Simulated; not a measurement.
Radius at which the density falls to 0.001 e/bohr^3 (bohr) across the periodic table, neutral atoms in their NIST ground configurations, period by period with the f blocks last; some elements are not shown. Method: scalar-relativistic Kohn-Sham, PBE, spin-unpolarised, spherical densities, finite nucleus; Fermi nuclear charge, rms radius of each element as measured or else 0.836 A^(1/3) + 0.57 fm; computed with a radial shooting solver on a logarithmic mesh with Libxc functionals.

He 2.56
Li 4.16  Be 4.12  B 3.90  C 3.68  N 3.47  O 3.29  F 3.13  Ne 2.98
Mg 4.52  Al 4.55  Si 4.44  P 4.27  S 4.08  Cl 3.91  Ar 3.75
K 4.39  Ca 5.08  Sc 4.97  Ti 4.84  V 4.73  Cr 4.49  Mn 4.54  Fe 4.46  Co 4.38  Ni 4.31  Cu 4.10  Zn 4.19  Ga 4.41  Ge 4.46  As 4.39  Se 4.28  Br 4.16  Kr 4.03
Rb 4.51  Sr 5.26  Zr 5.08  Nb 4.83  Mo 4.71  Tc 4.75  Ru 4.50  Rh 4.41  Pd 4.08  Ag 4.26  Cd 4.38  In 4.63  Sn 4.73  Sb 4.70  Te 4.62  I 4.52  Xe 4.41
Cs 4.72  Ba 5.51  Lu 5.06  Hf 4.99  Ta 4.89  W 4.79  Re 4.70  Os 4.61  Ir 4.52  Pt 4.36  Au 4.28  Hg 4.31  Tl 4.59  Pb 4.76  Bi 4.78  Po 4.73  At 4.66  Rn 4.57
Fr 4.89  Ra 5.51  Lr 5.27  Rf 4.98  Db 4.91  Sg 4.81  Bh 4.72  Hs 4.63
La 5.48  Ce 5.44  Pr 5.40  Nd 5.36  Pm 5.32  Sm 5.29  Eu 5.25  Gd 5.24  Tb 5.19  Dy 5.16  Ho 5.13  Er 5.10  Tm 5.07  Yb 5.05
Ac 5.54  Th 5.46  Pa 5.42  U 5.37  Np 5.32  Pu 5.23  Am 5.19  Cm 5.21  Bk 5.11  Cf 5.08  Es 5.04  Fm 5.01  Md 4.98  No 4.95

Timing: 105 timed runs behind this took 0.03 to 2.7 s of wall time each (median 0.12 s), on one thread (processor not recorded).
